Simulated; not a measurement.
The input (input.yaml):

```yaml
crystal:
  periodic: [false, false, false]
  atoms:
    - { symbol: F, position_ang: [0.95725, 2.036552, -1.314253] }
    - { symbol: Si, position_ang: [0.892146, 0.861795, -0.099285] }
    - { symbol: Si, position_ang: [0.510068, -1.336771, -0.384339] }
    - { symbol: B, position_ang: [-0.722406, -0.070233, 0.48891] }
    - { symbol: S, position_ang: [-2.442674, 0.136416, 0.628139] }
    - { symbol: H, position_ang: [1.951305, 1.112152, 0.902742] }
    - { symbol: H, position_ang: [1.455779, -2.018464, 0.59138] }
    - { symbol: H, position_ang: [0.130315, -2.308717, -1.324201] }
    - { symbol: H, position_ang: [-2.539821, 1.561837, 0.493339] }
basis:
  gaussian: { orbitals: STO-3G }
hamiltonian:
  xc: pbe
md:
  timestep: 0.5
  n_steps: 400
  ensemble: nvt_nose_hoover
  temperature: 300.0
  initial_velocities: maxwell_boltzmann
  seed: 20500
  nose_hoover: { tau: 3.0, chain_length: 1 }
```

Launched with:

```bash
$ dft run input.yaml --threads 1 --pin off --max-ram 2048MiB --backend cpu --events-out ev --progress --plain --runs-dir out
```

Hardware: 1 thread of Arm Neoverse V2, on a shared host.

Question: Roughly how long does this run take, and how much memory?

Answer: 12 min, with a peak of 0.093 GiB, for 401 ionic steps.
